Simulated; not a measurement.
Reaction (formal exchange of groups at the Si–C bond): `N#C[Si](F)(F)F` + `CCCCS` → `F[Si](F)(F)CS` + `CCCC#N`

Isolated molecules relaxed with PBE0-D4/def2-TZVP; ΔE leaves out vibrations. CBS: MP2 limit from def2 TZ/QZ plus the TZ coupled-cluster correction, frozen cores. Functionals use def2-TZVPP. B3LYP here is the variant with VWN-RPA as its local correlation; programs differ in this. One conformer a species, not always the lowest.

| level | ΔE (kcal/mol) |
| --- | --- |
| r2SCAN-D4 | -3.7 |
| PBE0-D4 | -4.7 |
| B3LYP-D4 | -3.7 |
| HF/def2-QZVPP | -3.0 |

(1) What does CCSD(T)/CBS give? (An estimate is asked.)

Largest T1 diagnostic among the species: 0.013.

Answers

(1) The program gave: -1.6 kcal/mol. The listed levels differ from it by -2.1, -3.1, -2.1, -1.4 kcal/mol.

In def2-TZVPP, CCSD(T) changes the Hartree–Fock value by +1.9 kcal/mol (the triples alone add +0.4 kcal/mol) and MP2 changes it by +2.3 kcal/mol.

CCSD(T)/CBS has its own doubt, a few kJ/mol and more with outer-core shells, so smaller differences from it don't rank the levels.

Wall-clock times of runs on species here (6 to 15 atoms): PBE0-D4/def2-TZVPP single point (4 runs), 1.4 to 4.6 s each; CCSD(T)/def2-TZVPP single point (4 runs), 18 s to 18 min each. They ran on 4 threads of Arm Neoverse V1 or Arm Neoverse V2. The hosts were shared, so the times are rough. The program was a development build.
